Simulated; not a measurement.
One change: `Cc1ccccc1` becomes `C=COCc1ccccc1`.

PBE0-D4/def2-TZVP geometries, multiplicity 1. Each molecule was computed in one conformer, which needn't be the lowest.

```tsv
property	`Cc1ccccc1`
HOMO–LUMO gap (PBE/def2-TZVPP) / eV	4.92
HOMO–LUMO gap (PBE0/def2-TZVPP) / eV	6.80
LUMO energy (B3LYP/def2-TZVPP) / eV	-0.34
HOMO energy (PBE0/def2-TZVPP) / eV	-6.95
HOMO–LUMO gap (B3LYP/def2-TZVPP) / eV	6.39
size of the dipole moment (ωB97M-V/def2-TZVPP) / D	0.38
```

**Question.** What does the change do to each property? (Estimate.)

**Answer.** Computed: 
```tsv
property	`C=COCc1ccccc1`	shift
HOMO–LUMO gap (PBE/def2-TZVPP) / eV	3.87	-1.05
HOMO–LUMO gap (PBE0/def2-TZVPP) / eV	6.01	-0.79
LUMO energy (B3LYP/def2-TZVPP) / eV	-0.68	-0.34
HOMO energy (PBE0/def2-TZVPP) / eV	-6.51	0.44
HOMO–LUMO gap (B3LYP/def2-TZVPP) / eV	5.61	-0.78
size of the dipole moment (ωB97M-V/def2-TZVPP) / D	1.58	1.20
```

With PBE0 the HOMO rises by 0.44 eV and the LUMO falls by 0.35 eV, so the gap narrows by about 0.79 eV. PBE moves the HOMO by 0.68 eV and ωB97M-V by 0.25 eV. Dipoles are sizes alone; their direction can turn.

B3LYP here is the variant with VWN-RPA as its local correlation; programs differ in this.

Positive LUMOs are unbound, so they and the gaps depend on the basis.

Wall-clock times of runs on species here (15 to 20 atoms): PBE0-D4/def2-TZVPP single point (2 runs), 2.7 to 7.5 s each on one NVIDIA H100 GPU, with 2 to 6 threads; PBE0-D4/def2-TZVP vibrational analysis, 3.3 min on one NVIDIA H100 GPU, with 2 threads. The processor was AMD EPYC 7R13 (where recorded). Some hosts and some GPUs were shared, and the program was a development build.
